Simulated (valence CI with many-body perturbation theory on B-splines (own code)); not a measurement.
## Level structure of Bh²⁶⁺

Method: relativistic CI+MBPT: three valence electrons over a frozen Dirac-Fock core [Xe] 4f14 5d10, radial functions for each j: 8 s, 8 p, 9 d, 9 f, 6 g, 3 h, 2 i, with the one-electron correlation potential Σ1 (screened to all orders), the two-electron term Σ2, the three-electron term Σ3, Breit, model QED; selected single and double excitations, second order for the rest (own B-spline code, finite nucleus).

The last digits are not significant, and no measured levels were compared; by estimate large intervals hold to a few tenths of a per cent, small ones and those within an open d or f shell to about a per cent. Core correlation moves these levels by up to 8100 cm⁻¹, and in measured spectra 5 to 20 % of such shifts remained as error; rates that hang on mixing are uncertain with them. The start configuration was taken from a lighter ion of the sequence.

Levels 1 to 45 of 63, with energies above the lowest level, (5f5/2^2 6s) J=7/2. "Leading %" is the weight of the configuration and term that name the level; weights of strongly mixed levels are sums over their largest components and can fall short. In the jj column 3d3/2^4 stands for four electrons in 3d with j = 3/2. Lifetimes count E1, E2, E3, M1 and M2 decay at the calculated energies, and are blank where another channel may lead or the interval is too uncertain; long ones can be off by a factor of two.

```csv
No.,Configuration,Term,J,E (eV),Leading %,g,Lifetime,Leading jj
1,5f2.6s,4H,7/2,0.000,85,0.700,,5f5/2^2 6s (98 %)
2,5f3,4I°,9/2,0.520,65,0.802,839 ms,5f5/2^3 (96 %)
3,5f2.6s,4H,9/2,1.053,50,0.984,54.7 ms,5f5/2^2 6s (95 %)
4,5f2.6s,4F,3/2,1.793,77,0.500,403 s,5f5/2^2 6s (94 %)
5,5f.6s2,2F°,5/2,2.468,90,0.851,7.20 ms,5f5/2 6s^2 (90 %)
6,5f2.6s,4F,5/2,2.597,50,1.053,142 ms,5f5/2^2 6s (93 %)
7,5f3,2D°,3/2,3.410,40,0.779,1.61 ms,5f5/2^3 (95 %)
8,5f3,4G°,5/2,5.576,45,0.786,464 μs,5f5/2^3 (82 %)
9,5f3,4I°,11/2,5.703,89,0.977,417 μs,5f5/2^2 5f7/2 (98 %)
10,5f2.6s,4H,11/2,6.131,88,1.125,477 μs,5f5/2 5f7/2 6s (97 %)
11,5f2.6s,4H,9/2,6.527,45,1.056,565 μs,5f5/2 5f7/2 6s (96 %)
12,5f2.6s,4F,7/2,6.764,84,1.175,200 μs,5f5/2 5f7/2 6s (99 %)
13,5f2.6s,4P,1/2,6.961,70,2.327,1.71 ms,5f5/2^2 6s (89 %)
14,5f3,2G°,9/2,7.399,35,1.003,236 μs,5f5/2^2 5f7/2 (95 %)
15,5f2.6s,2H,9/2,7.699,52,1.064,58.2 μs,5f5/2 5f7/2 6s (98 %)
16,5f2.6s,4F,5/2,7.860,47,1.017,97.8 μs,5f5/2 5f7/2 6s (93 %)
17,5f2.6s,2G,7/2,8.239,45,0.986,32.6 μs,5f5/2 5f7/2 6s (96 %)
18,5f3,4I°,13/2,8.246,48,1.026,4.29 ms,5f5/2^2 5f7/2 (86 %)
19,5f3,4F°,5/2,8.343,65,0.979,86.4 μs,5f5/2^2 5f7/2 (97 %)
20,5f3,4S°,3/2,8.378,40,1.322,235 μs,5f5/2^2 5f7/2 (97 %)
21,5f.6s2,2F°,7/2,8.504,43,1.088,92.9 μs,5f5/2^2 5f7/2 (55 %)
22,5f.6s2,2F°,7/2,8.706,39,1.041,104 μs,5f5/2^2 5f7/2 (60 %)
23,5f2.6s,4H,13/2,9.148,61,1.169,2.53 ms,5f5/2 5f7/2 6s (76 %)
24,5f3,2K°,15/2,9.794,44,1.049,40.3 ms,5f5/2^2 5f7/2 (88 %)
25,5f2.6s,4P,3/2,9.904,62,1.364,38.9 μs,5f5/2 5f7/2 6s (95 %)
26,5f2.6s,4P,5/2,9.909,49,1.272,357 μs,5f5/2 5f7/2 6s (99 %)
27,5f3,4G°,7/2,9.952,51,1.079,64.2 μs,5f5/2^2 5f7/2 (78 %)
28,5f2.6s,2I,11/2,10.306,63,0.983,270 μs,5f5/2 5f7/2 6s (94 %)
29,5f3,4D°,1/2,10.789,60,0.260,55.8 μs,5f5/2^2 5f7/2 (98 %)
30,5f3,4D°,3/2,10.814,44,1.061,25.1 μs,5f5/2^2 5f7/2 (92 %)
31,5f3,4D°,5/2,10.820,40,1.127,116 μs,5f5/2^2 5f7/2 (95 %)
32,5f3,2H°,11/2,10.945,41,1.054,51.0 μs,5f5/2^2 5f7/2 (93 %)
33,5f2.6s,2P,3/2,11.179,36,1.264,11.4 μs,5f5/2 5f7/2 6s (91 %)
34,5f3,2H°,9/2,11.671,30,1.110,33.2 μs,5f5/2^2 5f7/2 (75 %)
35,5f2.6s,2P,1/2,12.357,79,1.059,18.0 μs,5f5/2 5f7/2 6s (95 %)
36,5f3,4I°,13/2,12.423,52,1.027,233 μs,5f5/2 5f7/2^2 (87 %)
37,5f2.6s,4F,9/2,13.324,50,1.210,59.5 μs,5f7/2^2 6s (99 %)
38,5f2.6s,2I,13/2,13.548,61,1.134,122 μs,5f7/2^2 6s (76 %)
39,5f3,2H°,9/2,13.821,40,1.074,37.3 μs,5f5/2 5f7/2^2 (94 %)
40,5f3,4F°,7/2,14.165,46,1.066,10.6 μs,5f5/2 5f7/2^2 (96 %)
41,5f3,4I°,15/2,14.190,52,1.075,503 μs,5f5/2 5f7/2^2 (75 %)
42,5f3,2H°,11/2,14.407,70,1.082,112 μs,5f5/2 5f7/2^2 (89 %)
43,5f2.6s,2F,7/2,14.616,60,1.065,18.7 μs,5f7/2^2 6s (97 %)
44,5f3,4S°,3/2,14.650,35,1.260,21.1 μs,5f5/2 5f7/2^2 (95 %)
45,5f2.6s,2H,11/2,14.660,54,1.032,35.7 μs,5f7/2^2 6s (92 %)
```

Where two levels of one J and parity lie close, their mixing, g and order are uncertain.

The ionisation energy to 5f2 3H_4 of the next ion comes out as 651.26 eV. All 63 levels together are meant to be complete up to 22.019 eV.

The calculation behind this took 3.4 min (wall time) on one thread of Intel Xeon Platinum 8375C (Ice Lake). The host was shared with other jobs, which can slow a run.
